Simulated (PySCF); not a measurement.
**Mayer bond orders and bond lengths**

[PtF6]2- (charge -2 and singlet state).
Cartesian coordinates in Å at the PBE0-D3(BJ)/def2-SVP level; atoms count from 1:
```xyz
7
PtF6 angstrom
Pt     0.0000    0.0000    0.0000
F     -0.0189   -0.0099    1.9507
F      0.0188    0.0099   -1.9507
F      1.9507    0.0061    0.0186
F     -1.9507   -0.0061   -0.0187
F     -0.0052    1.9508    0.0099
F      0.0053   -1.9508   -0.0098
```

Bond orders from the PBE0/pcSseg-1 (def2-TZVP on Pt) density (PySCF). Whether so highly charged an anion holds all its electrons in the gas phase wasn't checked; a finite basis holds them in any case. The ion is multiply charged and computed without counter-ions or solvent. Atoms past krypton carry effective core potentials; spin–orbit coupling is left out. The pcSseg-1 basis has no diffuse functions, a weakness for an anion. The HOMO energy is positive at this level (+2.16 eV), so the outermost electrons may be held by the finite basis alone.

Task: Give the Mayer order of every bond, beside its length.

Result: 
```csv
bond,length (Å),Mayer order
Pt1–F2,1.951,0.716
Pt1–F3,1.951,0.716
Pt1–F4,1.951,0.716
Pt1–F5,1.951,0.716
Pt1–F6,1.951,0.716
Pt1–F7,1.951,0.716
```

Task: Sum the orders of all bonds at each heavy atom with more than one neighbour.

Result: Pt1 4.296. Orders between atoms that aren't bonded are not in these sums.

Mayer orders depend on the basis set.

The PBE0/pcSseg-1 Pt:def2-TZVP NMR shielding run behind this (7 atoms in its input) took 12 s of wall time on one thread (processor not recorded).
